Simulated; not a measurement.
**GeH6Si2: structure from calculated spectroscopic constants**

These gas-phase data were calculated for one isomer of GeH6Si2 at PBE-D3(BJ)/def2-SVP (harmonic, unscaled wavenumbers; equilibrium rotational constants with average atomic masses):

| Quantity | Value |
| --- | --- |
| rotational constants | 4.966, 3.067, 2.044 GHz |
| all wavenumbers above 1500 cm⁻¹ | 2185, 2177, 2150, 2150, 2099, 2070 |
| dipole moment | 0.03 D (PBE0/def2-TZVPD) |

Candidates:

(1) `[SiH2]1[SiH2][GeH2]1`, a singlet
(2) `[SiH3][Ge][SiH3]`, a singlet

Which structure fits? Where the bands don't settle it, estimate the moments of inertia from typical bond lengths.

Candidate (1). The rotational constants decide: (2) would give 4.23, 2.557, 1.654 GHz.

The same quantities for all candidates:

```
     rotational constants (GHz)         wavenumbers above 1500 cm⁻¹  dipole (D)  E above the lowest, PBE-D3(BJ)/def2-SVP (kcal/mol)
(1)         4.966, 3.067, 2.044  2185, 2177, 2150, 2150, 2099, 2070        0.03                                                 0.0
(2)          4.23, 2.557, 1.654  2150, 2147, 2131, 2130, 2090, 2089        0.53                                                 5.2
```

Harmonic stretches to hydrogen usually lie a few per cent above observed fundamentals. Programs: an electronic-structure code.

Run times: 6 timed runs behind this (inputs of 9 atoms) needed 6.6 to 62 s of wall time each (median 23 s), on 2 threads of Intel Xeon at 2.7 GHz. Launch command: `dft run input.yaml --threads 2 --pin off --max-ram 4350MiB --events-out events.jsonl --progress --plain --runs-dir runs`. The hosts were shared, so the times are rough. The program was a development build.
